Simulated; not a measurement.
Tuning the range parameter of LC-ωPBE so that −HOMO meets the ionisation energy; basis def2-SVP. System: Cu(THT)F (C4H8CuFS). Total charge 0; singlet. Geometry: PBE-D4/def2-SVP. The ionised state is a doublet.

Geometry of the singlet:

```csv
atom,x (Å),y (Å),z (Å)
Cu1,-2.067,1.584,0.617
S2,-0.158,0.888,1.317
C3,0.934,1.114,-0.199
C4,1.177,-0.285,-0.780
C5,-0.039,-1.157,-0.439
C6,-0.296,-0.951,1.049
H7,1.863,1.622,0.125
H8,0.385,1.778,-0.891
H9,1.356,-0.226,-1.873
H10,2.087,-0.728,-0.324
H11,-0.929,-0.823,-1.015
H12,0.136,-2.227,-0.674
H13,-1.299,-1.265,1.393
H14,0.476,-1.439,1.679
F15,-3.626,2.116,0.016
```

| ω (1/bohr) | HOMO (eV) | LUMO (eV) | vertical IE (eV) | HOMO + IE (eV) |
| --- | --- | --- | --- | --- |
| 0.1 | -6.03 | 0.19 | 8.31 | 2.28 |
| 0.15 | -6.67 | 0.73 | 8.39 | 1.72 |
| 0.2 | -7.24 | 1.15 | 8.48 | 1.24 |
| 0.3 | -8.18 | 1.72 | 8.64 | 0.46 |

Q: Where does the tuning condition hold?

A: Not within the range that was run.

Cost: 8 timed runs behind this (inputs of 15 atoms) needed 2.9 to 21 s of wall time each (median 9.4 s), on 4 threads of Arm Neoverse V1. Launch command: `dft run in.yaml --threads 4 --pin off --events-out ev --progress --plain --max-ram 4787MiB`. The hosts were shared with other jobs. The program was a development build.
